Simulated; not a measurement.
Breaking the Si1–Br3 bond in BrHSi (SMILES [SiH]Br) (multiplicity 1 held, fragments rigid). Energies count from the point at 2.267 Å.
Geometry at that point (charge 0, multiplicity 1):
```xyz
3

Si    -0.8967    -0.7610     1.0622
H     -1.8925    -1.2293     0.0078
Br     0.4128     0.3395    -0.4251
```

Restricted levels (R-, RO-) in cc, def2 and unpolarised 6-31G sets keep to the state of the molecule at rest. Unrestricted levels (U-) break spin symmetry where that is lower. Active spaces are followed from a long bond inwards. Curves can end on different states.

Frozen-core correlation. Filled d and f shells under p-block atoms count as core.

Codes used: the program with Gaussian orbitals. Values without a source in brackets are computed.

```
level                                   energy at R = 7.253 Å (kcal/mol)
--------------------------------------  --------------------------------
R-HF/def2-TZVPP                                                   132.13
R-PBE/def2-TZVPP                                                       ?
U-PBE/def2-TZVPP                                                   85.98
U-B3LYP/def2-TZVPP                                                 84.41
U-MP2/def2-TZVPP                                                   87.80
U-SCS-MP2/def2-TZVPP                                               84.34
R-CCSD(T)/def2-TZVPP                                              -65.76
FIC-MRCISD on CASSCF(6,4)/def2-TZVPP                               84.88
FIC-MRCISD+Q on CASSCF(6,4)/def2-TZVPP                             86.24
```

The negative R-CCSD(T) value is a failure of the method and not the bond's true energy: on a closed-shell reference the perturbative triples diverge as the bond breaks, and the curve turns over.

Problem. Fill in the missing entries.

Solution. 
- R-PBE/def2-TZVPP, energy at R = 7.253 Å (kcal/mol): 93.83

Doubts at one or more of the structures used: a restricted determinant that unrestricted orbitals would lower (R-HF/def2-TZVPP, R-PBE/def2-TZVPP, R-CCSD(T)/def2-TZVPP); a spin-contaminated determinant (U-PBE/def2-TZVPP, U-B3LYP/def2-TZVPP, U-MP2/def2-TZVPP, U-SCS-MP2/def2-TZVPP); other coupled-cluster roots lie near (R-CCSD(T)/def2-TZVPP); T1 above 0.05 (R-CCSD(T)/def2-TZVPP); active orbitals that take no part (FIC-MRCISD on CASSCF(6,4)/def2-TZVPP, FIC-MRCISD+Q on CASSCF(6,4)/def2-TZVPP).
